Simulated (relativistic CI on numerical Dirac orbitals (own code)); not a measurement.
Radial Dirac CI calculation of Rf⁴⁺.

Command:

```sh
python run_levels.py task.json out
```

Input:

```
atom Rf  Z=104  charge=4  electrons=100
nucleus A=267  rms_radius_fm=5.9532
hamiltonian dirac-coulomb  breit=on  qed=on  c_scale=1
orbitals kli  potential=per-configuration
slater_scale 1
correlation none
mixing on
grid step=0.0125 r_max=64.7
scf mixing=0.4 start=green max_iterations=30 tolerance=2e-08 node_fill=0.05
configurations
  [Rn] 5f14
  [Rn] 5f13 6d
  [Rn] 5f13 7s
  [Xe] 4f14 5d10 5f14 6s2 6p5 6d
  [Rn] 5f13 7p
end
```

Output:

```
SCF 1: [Rn] 5f14
 iter      energy (Ha)   residual   last orbital (Ha)
    1    -38581.367450   4.20e+00     -5.77901
    2    -38680.794517   1.49e+00     -3.54139
    3    -38688.898664   4.58e-01     -2.90762
    4    -38689.804764   2.81e-01     -2.91226
    5    -38690.028211   2.37e-02     -2.79562
    6    -38690.037008   1.08e-02     -2.79173
    7    -38690.033761   5.25e-03     -2.78688
    8    -38690.034883   1.20e-03     -2.78945
    9    -38690.035313   3.18e-04     -2.78996
   10    -38690.035228   9.50e-06     -2.78982
   11    -38690.035230   7.16e-07     -2.78983
   12    -38690.035230   2.22e-08     -2.78983
   13    -38690.035230   4.11e-09     -2.78983
SCF 2: [Rn] 5f13 6d
 iter      energy (Ha)   residual   last orbital (Ha)
    1    -38585.069049   4.11e+00     -3.63422
    2    -38679.970630   1.50e+00     -2.07407
    3    -38688.256069   4.42e-01     -1.63740
    4    -38689.050407   2.68e-01     -1.63501
    5    -38689.304467   7.14e-02     -1.57034
    6    -38689.303594   2.07e-02     -1.54514
    7    -38689.309821   2.81e-03     -1.54975
    8    -38689.310913   1.48e-03     -1.55100
    9    -38689.310603   1.30e-04     -1.55056
   10    -38689.310574   1.67e-06     -1.55051
   11    -38689.310573   7.98e-07     -1.55052
   12    -38689.310573   3.47e-08     -1.55052
   13    -38689.310573   4.28e-09     -1.55052
SCF 3: [Rn] 5f13 7s
 iter      energy (Ha)   residual   last orbital (Ha)
    1    -38586.548908   4.10e+00     -2.66464
    2    -38679.922952   1.50e+00     -1.84486
    3    -38688.229418   4.39e-01     -1.58063
    4    -38689.017854   2.64e-01     -1.56474
    5    -38689.256897   6.82e-02     -1.52718
    6    -38689.253570   2.12e-02     -1.51272
    7    -38689.259028   6.49e-03     -1.51463
    8    -38689.261219   1.18e-03     -1.51564
    9    -38689.260965   1.00e-04     -1.51542
   10    -38689.260939   1.36e-05     -1.51539
   11    -38689.260942   5.87e-07     -1.51539
   12    -38689.260942   1.82e-07     -1.51539
   13    -38689.260942   1.02e-09     -1.51539
SCF 4: [Xe] 4f14 5d10 5f14 6s2 6p5 6d
 iter      energy (Ha)   residual   last orbital (Ha)
    1    -38580.655277   4.19e+00     -3.63422
    2    -38679.405832   1.49e+00     -2.04593
    3    -38687.485939   4.48e-01     -1.61279
    4    -38688.300165   2.89e-01     -1.61004
    5    -38688.602438   7.67e-02     -1.54057
    6    -38688.602637   2.28e-02     -1.51454
    7    -38688.609665   3.40e-03     -1.51931
    8    -38688.611047   1.86e-03     -1.52071
    9    -38688.610646   1.59e-04     -1.52020
   10    -38688.610610   3.08e-06     -1.52015
   11    -38688.610609   9.23e-07     -1.52015
   12    -38688.610609   1.18e-07     -1.52015
   13    -38688.610609   1.20e-08     -1.52015
SCF 5: [Rn] 5f13 7p
 iter      energy (Ha)   residual   last orbital (Ha)
    1    -38586.557375   4.08e+00     -1.81979
    2    -38679.541524   1.50e+00     -1.31534
    3    -38687.899016   4.39e-01     -1.15632
    4    -38688.674238   2.54e-01     -1.14340
    5    -38688.903782   6.31e-02     -1.12203
    6    -38688.901351   2.10e-02     -1.11292
    7    -38688.906410   6.63e-03     -1.11386
    8    -38688.908452   1.03e-03     -1.11430
    9    -38688.908249   8.31e-05     -1.11419
   10    -38688.908231   3.82e-06     -1.11418
   11    -38688.908231   2.46e-07     -1.11418
   12    -38688.908231   2.20e-07     -1.11418
   13    -38688.908231   1.70e-09     -1.11418
orbital energies (Ha): 5p3/2 -13.0169  5d3/2 -8.3528  5d5/2 -7.6859  6s -4.5814  5f5/2 -2.4643  5f7/2 -2.3555  6p1/2 -3.5722  6p3/2 -2.7898
configuration averages (Ha): Dirac-Coulomb, Breit, QED
  5f14 6p6                    -38690.035230   59.489704   42.800579
  5f13 6p6 6d                 -38689.310573   59.495077   42.801971
  5f13 6p6 7s                 -38689.260942   59.496166   42.804046
  5f14 6p5 6d                 -38688.610609   59.483258   42.799356
  5f13 6p6 7p                 -38688.908231   59.496104   42.802524
levels: no., configuration, term, J, E (cm-1), weight
   1 5f14 6p6               1S   0                0.0  1.00
   2 5f13 6p6 6d            3P*  2           134536.5  0.83
   3 5f13 6p6 6d            3H*  5           140886.5  0.54
   4 5f13 6p6 6d            3D*  3           144699.1  0.49
   5 5f13 6p6 6d            3F*  4           147004.7  0.40
   6 5f13 6p6 6d            3H*  6           149854.0  1.00
   7 5f13 6p6 6d            3P*  1           151093.6  0.74
   8 5f13 6p6 6d            1D*  2           152091.8  0.51
   9 5f13 6p6 6d            3F*  4           155489.2  0.42
  10 5f13 6p6 6d            3D*  3           156747.7  0.39
  11 5f13 6p6 6d            3G*  5           158551.4  0.84
  12 5f13 6p6 7s            3F*  4           162472.0  0.85
  13 5f13 6p6 7s            1F*  3           163105.3  0.48
  14 5f13 6p6 6d            3H*  4           164020.6  0.73
lowest total energy -38587.744946 Ha
end: converged
```

Against the reference input this run has: iteration limit 30. The reference run ends at -38587.744946 Ha with Breit and QED terms. The change (iteration limit 30) leaves the energy and the levels as they were.

With so few configurations and no correlation, terms lie too far apart (by 10 to 50 % or more near neutrality), their order can be wrong, and levels of other configurations are missing. Levels that differ in their count of f electrons can be misplaced by tens of thousands of cm⁻¹.
